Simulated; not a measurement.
By single points with CAM-B3LYP-D3(BJ)/def2-SVP it is the lowest of the spin states computed. This state lies 0.45 eV below the broken-symmetry singlet at the restricted geometry. The geometry has C3v symmetry (within 0.05 Å) and had no frequency check at the DFT level, so a distortion to lower symmetry isn't ruled out.

BV- centre in C33BH36, multiplicity 3 (charge -1, multiplicity 3)

Level of theory: CAM-B3LYP-D3(BJ)/def2-SVP // PBE-D3(BJ)/def2-SVP.

```yaml
highest_occupied_spin_orbital: -1.52 eV
total_energy: -35442.79 eV
cost: about 17 core-minutes (a rough figure)
```

Bond lengths (Å): B1–C5 1.587, B1–C7 1.587, B1–C10 1.587, C2–C6 1.504, C2–C8 1.504, C2–C11 1.506, C3–C9 1.504, C3–C13 1.504, C3–C14 1.506, C4–C12 1.504, C4–C15 1.504, C4–C16 1.506, C5–C17 1.537, C5–C19 1.537, C5–H35 1.120, C6–C17 1.541, C6–C20 1.547, C6–H36 1.133, C7–C18 1.537, C7–C21 1.537, C7–H37 1.120, C8–C18 1.541, C8–C22 1.547, C8–H38 1.133, C9–C19 1.541, C9–C20 1.547, C9–H39 1.133, C10–C23 1.537, C10–C24 1.537, C10–H40 1.120, C11–C25 1.541, C11–C26 1.541, C11–H41 1.132, C12–C21 1.541, C12–C22 1.547, C12–H42 1.133, C13–C23 1.541, C13–C27 1.547, C13–H43 1.133, C14–C25 1.541, C14–C28 1.542, C14–H44 1.132, C15–C24 1.541, C15–C27 1.547, C15–H45 1.133, C16–C26 1.541, C16–C28 1.541, C16–H46 1.132, C17–C29 1.540, C17–H47 1.118, C18–C29 1.540, C18–H48 1.118, C19–C30 1.540, C19–H49 1.118, C20–C31 1.529, C20–H50 1.115, C21–C32 1.540, C21–H51 1.118, C22–C33 1.529, C22–H52 1.115, C23–C30 1.540, C23–H53 1.118, C24–C32 1.540, C24–H54 1.118, C25–C31 1.529, C25–H55 1.115, C26–C33 1.529, C26–H56 1.115, C27–C34 1.530, C27–H57 1.115, C28–C34 1.529, C28–H58 1.115, C29–H59 1.114, C29–H60 1.114, C30–H61 1.114, C30–H62 1.114, C31–H63 1.114, C31–H64 1.114, C32–H65 1.114, C32–H66 1.114, C33–H67 1.114, C33–H68 1.114, C34–H69 1.114, C34–H70 1.114. Bond angles (°): C5–B1–C7 117.1, C5–B1–C10 117.2, C7–B1–C10 117.1, C6–C2–C8 117.5, C6–C2–C11 115.4, C8–C2–C11 115.4, C9–C3–C13 117.5, C9–C3–C14 115.5, C13–C3–C14 115.5, C12–C4–C15 117.5, C12–C4–C16 115.5, C15–C4–C16 115.5, B1–C5–C17 111.2, B1–C5–C19 111.2, B1–C5–H35 103.9, C17–C5–C19 114.4, C17–C5–H35 107.8, C19–C5–H35 107.8, C2–C6–C17 112.1, C2–C6–C20 112.3, C2–C6–H36 108.7, C17–C6–C20 110.5, C17–C6–H36 106.8, C20–C6–H36 106.1, B1–C7–C18 111.2, B1–C7–C21 111.2, B1–C7–H37 103.9, C18–C7–C21 114.4, C18–C7–H37 107.8, C21–C7–H37 107.7, C2–C8–C18 112.1, C2–C8–C22 112.3, C2–C8–H38 108.7, C18–C8–C22 110.5, C18–C8–H38 106.8, C22–C8–H38 106.1, C3–C9–C19 112.1, C3–C9–C20 112.3, C3–C9–H39 108.7, C19–C9–C20 110.5, C19–C9–H39 106.8, C20–C9–H39 106.1, B1–C10–C23 111.2, B1–C10–C24 111.2, B1–C10–H40 103.8, C23–C10–C24 114.4, C23–C10–H40 107.8, C24–C10–H40 107.8, C2–C11–C25 112.6, C2–C11–C26 112.7, C2–C11–H41 108.1, C25–C11–C26 110.5, C25–C11–H41 106.2, C26–C11–H41 106.3, C4–C12–C21 112.1, C4–C12–C22 112.3, C4–C12–H42 108.7, C21–C12–C22 110.5, C21–C12–H42 106.8, C22–C12–H42 106.1, C3–C13–C23 112.1, C3–C13–C27 112.3, C3–C13–H43 108.7, C23–C13–C27 110.5, C23–C13–H43 106.8, C27–C13–H43 106.1, C3–C14–C25 112.7, C3–C14–C28 112.7, C3–C14–H44 108.1, C25–C14–C28 110.5, C25–C14–H44 106.2, C28–C14–H44 106.2, C4–C15–C24 112.1, C4–C15–C27 112.3, C4–C15–H45 108.7, C24–C15–C27 110.5, C24–C15–H45 106.8, C27–C15–H45 106.0, C4–C16–C26 112.7, C4–C16–C28 112.6, C4–C16–H46 108.1, C26–C16–C28 110.5, C26–C16–H46 106.3, C28–C16–H46 106.2, C5–C17–C6 109.3, C5–C17–C29 110.9, C5–C17–H47 110.0, C6–C17–C29 109.9, C6–C17–H47 107.8, C29–C17–H47 108.9, C7–C18–C8 109.3, C7–C18–C29 110.9, C7–C18–H48 110.0, C8–C18–C29 109.9, C8–C18–H48 107.8, C29–C18–H48 108.9, C5–C19–C9 109.4, C5–C19–C30 110.9, C5–C19–H49 110.0, C9–C19–C30 109.9, C9–C19–H49 107.8, C30–C19–H49 108.9, C6–C20–C9 111.7, C6–C20–C31 110.0, C6–C20–H50 107.7, C9–C20–C31 110.0, C9–C20–H50 107.7, C31–C20–H50 109.7, C7–C21–C12 109.3, C7–C21–C32 110.9, C7–C21–H51 110.0, C12–C21–C32 109.9, C12–C21–H51 107.8, C32–C21–H51 108.9, C8–C22–C12 111.6, C8–C22–C33 110.0, C8–C22–H52 107.7, C12–C22–C33 110.0, C12–C22–H52 107.7, C33–C22–H52 109.7, C10–C23–C13 109.3, C10–C23–C30 110.9, C10–C23–H53 110.0, C13–C23–C30 109.9, C13–C23–H53 107.8, C30–C23–H53 108.8, C10–C24–C15 109.3, C10–C24–C32 110.9, C10–C24–H54 110.0, C15–C24–C32 109.9, C15–C24–H54 107.8, C32–C24–H54 108.8, C11–C25–C14 110.4, C11–C25–C31 110.4, C11–C25–H55 108.0, C14–C25–C31 110.4, C14–C25–H55 108.0, C31–C25–H55 109.6, C11–C26–C16 110.4, C11–C26–C33 110.4, C11–C26–H56 108.0, C16–C26–C33 110.4, C16–C26–H56 108.0, C33–C26–H56 109.6, C13–C27–C15 111.7, C13–C27–C34 110.0, C13–C27–H57 107.7, C15–C27–C34 110.0, C15–C27–H57 107.7, C34–C27–H57 109.6, C14–C28–C16 110.4, C14–C28–C34 110.4, C14–C28–H58 108.0, C16–C28–C34 110.4, C16–C28–H58 108.0, C34–C28–H58 109.6, C17–C29–C18 111.7, C17–C29–H59 109.2, C17–C29–H60 109.9, C18–C29–H59 109.2, C18–C29–H60 109.9, H59–C29–H60 106.8, C19–C30–C23 111.7, C19–C30–H61 109.3, C19–C30–H62 109.8, C23–C30–H61 109.3, C23–C30–H62 109.8, H61–C30–H62 106.8, C20–C31–C25 108.7, C20–C31–H63 110.2, C20–C31–H64 110.2, C25–C31–H63 110.1, C25–C31–H64 110.2, H63–C31–H64 107.4, C21–C32–C24 111.7, C21–C32–H65 109.2, C21–C32–H66 109.8, C24–C32–H65 109.3, C24–C32–H66 109.8, H65–C32–H66 106.8, C22–C33–C26 108.7, C22–C33–H67 110.2, C22–C33–H68 110.2, C26–C33–H67 110.1, C26–C33–H68 110.2, H67–C33–H68 107.4, C27–C34–C28 108.7, C27–C34–H69 110.2, C27–C34–H70 110.2, C28–C34–H69 110.1, C28–C34–H70 110.1, H69–C34–H70 107.4.
Charge -1, spin multiplicity 3.
